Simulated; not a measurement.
C₉H₁₇N₂NbO⁻, that is NbCpO(NMe2)2 with one electron more. The state is a doublet with charge -1. Geometry r2SCAN-D4/def2-SVP, that of the neutral singlet; atoms count from 1.

```xyz
30

Nb   -0.667    0.301   -0.001
C     0.133   -1.181   -1.980
C    -0.208    0.096   -2.501
C    -1.604    0.291   -2.315
C    -2.124   -0.860   -1.663
C    -1.047   -1.764   -1.447
H     1.129   -1.628   -1.976
H     0.480    0.804   -2.965
H    -2.173    1.178   -2.594
H    -3.160   -1.007   -1.355
H    -1.118   -2.737   -0.958
O    -1.980    1.233    0.600
N     0.864    1.597    0.031
C     0.745    3.000    0.372
C     2.210    1.242   -0.352
H     1.424    3.265    1.209
H    -0.283    3.240    0.675
H     1.018    3.652   -0.486
H     2.294    0.170   -0.597
H     2.554    1.815   -1.240
H     2.930    1.448    0.468
N    -0.303   -0.985    1.494
C     0.773   -1.947    1.463
C    -1.117   -1.112    2.687
H     1.445   -1.829    2.338
H     1.393   -1.834    0.558
H     0.396   -2.994    1.479
H    -1.914   -0.357    2.694
H    -1.585   -2.118    2.754
H    -0.503   -0.979    3.602
```

In the def2 sets Nb takes a core potential; there is no spin–orbit coupling. The highest occupied level of the charge -1 doublet lies above zero (up to 2.37 eV). By energy differences it is unbound by 0.85 eV (vertical, to the charge 0 singlet, at PBE0-D4/def2-SVP) and held by the finite basis.

Question: Estimate the Mulliken populations of the heavy atoms from the PBE0/def2-SVP orbitals of the program.

Answer: 
```tsv
atom	charge (e)	spin (α − β)	d electrons
Nb1	0.63	0.70	3.33
C2	-0.17	0.13	–
C3	-0.08	0.03	–
C4	-0.09	-0.02	–
C5	-0.09	-0.02	–
C6	-0.08	0.02	–
O12	-0.44	0.05	–
N13	-0.61	0.04	–
C14	0.12	0.00	–
C15	0.13	-0.01	–
N22	-0.61	0.04	–
C23	0.13	-0.01	–
C24	0.12	0.00	–
```
Mulliken values and Mayer orders depend strongly on the basis.

Question: Where does the spin sit?

Answer: Summed by element: Nb 0.70, C 0.10, H 0.08, O 0.05, N 0.08, of 1 unpaired in all. Largest on single atoms: Nb1 0.70, C2 0.13, O12 0.05.

Question: And the Mayer bond orders between bonded heavy atoms (over 0.3)?

Answer: Nb1–O12 2.23 (1.72 Å); Nb1–N13 0.90 (2.01 Å); Nb1–N22 0.90 (2.01 Å); C2–C3 1.20 (1.42 Å); C2–C6 1.20 (1.42 Å); C3–C4 1.24 (1.42 Å); C4–C5 1.24 (1.42 Å); C5–C6 1.24 (1.42 Å); N13–C14 1.03 (1.45 Å); N13–C15 1.03 (1.44 Å); N22–C23 1.03 (1.44 Å); N22–C24 1.03 (1.45 Å).
